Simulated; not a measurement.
Reactions of `[CH3][AlH][O][SiH2][GaH2]`.

Isolated molecules relaxed with PBE0-D4/def2-TZVP; ΔE leaves out vibrations. CBS: MP2 limit from def2 TZ/QZ plus the TZ coupled-cluster correction, frozen cores. This one scheme is used for every species. Double bonds are as drawn, so ΔE can hold a change between cis and trans. DFT in def2-TZVPP. For Ga outer-core shells are correlated without core-valence functions, which leaves a few kJ/mol of doubt a bond. Scalar relativity is left out up to krypton. One conformer a species, not always the lowest. Close contacts that the SMILES don't draw, and that count in the energies: Ga···Cl 2.76 Å in `ClC[SiH2][GaH2]`; Ga···Cl 2.78 Å in `Cl[SiH2][CH2][GaH2]`.

| reaction | B2PLYP (eV) | HF/CBS(def2) (eV) |
| --- | --- | --- |
| `[CH3][AlH][O][SiH2][GaH2]` + `CC[SiH3]` → `[SiH3][CH2][GaH2]` + `[CH3][AlH][O][SiH2]C` | -0.56 | -0.54 |
| `[CH3][AlH][O][SiH2][GaH2]` + acetylene → `C#C[SiH2][GaH2]` + `[CH3][AlH][OH]` | 0.63 | 0.83 |
| `[CH3][AlH][O][SiH2][GaH2]` + `C/C(F)=C\F` → `F/C=[C](/F)[GaH2]` + `[CH3][AlH][O][SiH2]C` | -0.23 | -0.21 |
| `[CH3][AlH][O][SiH2][GaH2]` + tetramethylsilane → `C[Si](C)(C)[GaH2]` + `[CH3][AlH][O][SiH2]C` | -0.03 | 0.00 |
| `[CH3][AlH][O][SiH2][GaH2]` + `CC[SiH3]` → `[SiH3]C[CH2][GaH2]` + `[CH3][AlH][O][SiH3]` | 0.24 | 0.36 |
| `[CH3][AlH][O][SiH2][GaH2]` + `COCO` → `[CH3][AlH][O][SiH2]O` + `CO[CH2][GaH2]` | -1.33 | -1.36 |
| `[CH3][AlH][O][SiH2][GaH2]` + ethanol → `[CH3][AlH][O][SiH3]` + `CC[O][GaH2]` | -0.67 | -0.71 |
| `[CH3][AlH][O][SiH2][GaH2]` + `O[SiH2]CCl` → `ClC[SiH2][GaH2]` + `[CH3][AlH][O][SiH2]O` | -0.35 | -0.22 |
| `[CH3][AlH][O][SiH2][GaH2]` + `[SiH3]C[SiH2]Cl` → `Cl[SiH2][CH2][GaH2]` + `[CH3][AlH][O][SiH2][SiH3]` | 0.04 | 0.21 |
| `[CH3][AlH][O][SiH2][GaH2]` + `C#CBN` → `C#C[SiH2][GaH2]` + `[CH3][AlH][O]BN` | -0.05 | -0.02 |

Q: Give the CCSD(T)/CBS values in the same order. (Estimate.)

A: the program gave: -0.60, 0.64, -0.24, -0.04, 0.15, -1.34, -0.63, -0.41, -0.04, -0.04 eV.

Largest T1 diagnostic: 0.014, for `CC[O][GaH2]`.

Wall times of runs on species here (4 to 17 atoms): PBE0-D4/def2-TZVPP single point (25 runs), 0.4 to 7 s each on 2 to 4 threads, plus one NVIDIA H100 GPU for 3 of the runs; PBE0-D4/def2-TZVP vibrational analysis (18 runs), 6 s to 3.8 min each on 2 to 4 threads, plus one NVIDIA H100 GPU for one of the runs. They ran on various AMD EPYC, Arm Neoverse and Intel Xeon processors (where recorded). Some hosts and some GPUs were shared with other jobs. The program was a development build.
